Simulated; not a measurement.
Q: Spin polarisation of the 4f3 shell in the praseodymium ion Pr2+. Start: [Xe] 4f(up 1.5, down 1.5); electrons of 4f are moved from spin down to spin up, other shells keep equal spins. Calculated with a radial shooting solver on a logarithmic mesh with Libxc functionals: scalar-relativistic Kohn-Sham, PBEsol, spin-polarised, spherical densities, point nucleus. Estimate the energy gained and the exchange splitting at a moment of 3 Bohr magnetons.

A: At moment 3 the spin-polarisation energy is -1.385 eV and the 4f exchange splitting 1.840 eV, that is 0.613 eV per Bohr magneton; E = -I m^2/4 would give I = 0.616 eV.

Cost: two timed runs behind this needed 0.29 s of wall time each, on one thread (processor not recorded).
